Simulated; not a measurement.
Consider the ligand exchange at a Zn–C bond: `C[CH2][Zn][Cl]` + H–F → `[F][Zn][Cl]` + `CC`.

Computed with an electronic-structure code on PBE0-D4/def2-TZVP structures; ΔE is electronic, products minus reactants. CCSD(T)/CBS is the MP2 limit (def2-TZVPP, def2-QZVPP) plus CCSD(T) − MP2 in def2-TZVPP, frozen cores. This one scheme is used for every species. DFT in def2-TZVPP. Scalar relativity is left out up to krypton. One conformer a species, not always the lowest.

CCSD(T)/CBS gives -0.86 eV.

(1) Another level gave -1.19 eV. Which?
A. r2SCANh-D4/def2-TZVPP
B. BHLYP/def2-TZVPP
C. RPA@PBE/def2-TZVPP
D. HF/def2-TZVPP

(2) What do rigid-rotor, harmonic-oscillator terms from PBE0-D4/def2-TZVP frequencies (298.15 K, 1 bar) make of the CCSD(T)/CBS value? (Best estimate.)

Largest T1 diagnostic among the species: 0.016.

## Answers

(1) D. HF/def2-TZVPP -1.19, r2SCANh-D4 -0.85, BHLYP -0.99, RPA@PBE/def2-TZVPP -0.81 eV.

(2) The calculation gave: ΔZPE = +0.07 eV, ΔH = -0.82 eV, ΔS = -10 J/(mol·K), ΔG = -0.79 eV.

From BLYP to BHLYP (50 % exact exchange), in def2-TZVPP and without D4, ΔE moves by −0.08 eV. Leaving LDA and LC-ωPBE aside and taking each functional with its dispersion term where it has one, the values, not all of them listed here, spread over 0.21 eV, from B97M-V to PBE-D4. LDA lies +0.14 eV from PBE without D4.

Wall-clock times of runs on species here (2 to 9 atoms): PBE-D4/def2-TZVPP single point (4 runs), 0.2 to 1.9 s each on 2 to 4 threads; CCSD(T)/def2-QZVPP single point (2 runs), 0.75 s to 4.8 min each on 2 threads. They ran on Arm Neoverse V1 or Arm Neoverse V2 (where recorded). Some hosts were shared, and the program was a development build.
